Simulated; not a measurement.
The protactinium ion Pa73+, 18 electrons, occupied as [Ar].

All-electron calculation, Dirac Kohn-Sham, relativistic LDA (MacDonald-Vosko exchange, VWN5 correlation), spin-unpolarised, spherical densities, finite nucleus; Fermi nuclear charge, rms radius 5.6995 fm. Program: a radial shooting solver on a logarithmic mesh with Libxc functionals.

Energy parts (hartree):
| part | energy |
|---|---|
| total | -20761.5229 |
| kinetic | 26261.7896 |
| electron-nucleus | -48816.4920 |
| Hartree | 1958.6108 |
| exchange-correlation | -165.4313 |

Orbitals (lengths in bohr, moments of r in powers of bohr):
[
 {"orbital": "1s1/2", "occ.": "2", "eigenvalue (hartree)": "-4338.178", "<1/r>": "119.4", "<r>": "0.01395"},
 {"orbital": "2s1/2", "occ.": "2", "eigenvalue (hartree)": "-989.7541", "<1/r>": "30.38", "<r>": "0.05733"},
 {"orbital": "2p1/2", "occ.": "2", "eigenvalue (hartree)": "-965.3666", "<1/r>": "30.28", "<r>": "0.04647"},
 {"orbital": "2p3/2", "occ.": "4", "eigenvalue (hartree)": "-832.2380", "<1/r>": "22.62", "<r>": "0.05624"},
 {"orbital": "3s1/2", "occ.": "2", "eigenvalue (hartree)": "-389.5089", "<1/r>": "11.86", "<r>": "0.1416"},
 {"orbital": "3p1/2", "occ.": "2", "eigenvalue (hartree)": "-380.2866", "<1/r>": "11.77", "<r>": "0.1320"},
 {"orbital": "3p3/2", "occ.": "4", "eigenvalue (hartree)": "-344.8155", "<1/r>": "9.665", "<r>": "0.1470"}
]

The highest occupied level is 3p3/2 at -9382.9 eV. The density falls to 0.001 e/bohr^3 at r = 0.47 bohr. For comparison, the ionisation energy in NIST's Atomic Spectra Database is 9460 eV (theoretical). In exact Kohn-Sham theory the highest level is minus the ionisation energy, but local and semilocal functionals leave it too shallow, through self-interaction and a potential that decays too fast; potentials with the right tail come closer. The electron density at the nucleus is 5.594e+06 e/bohr^3.

The run behind this took 0.05 s (wall time) on one thread (processor not recorded).
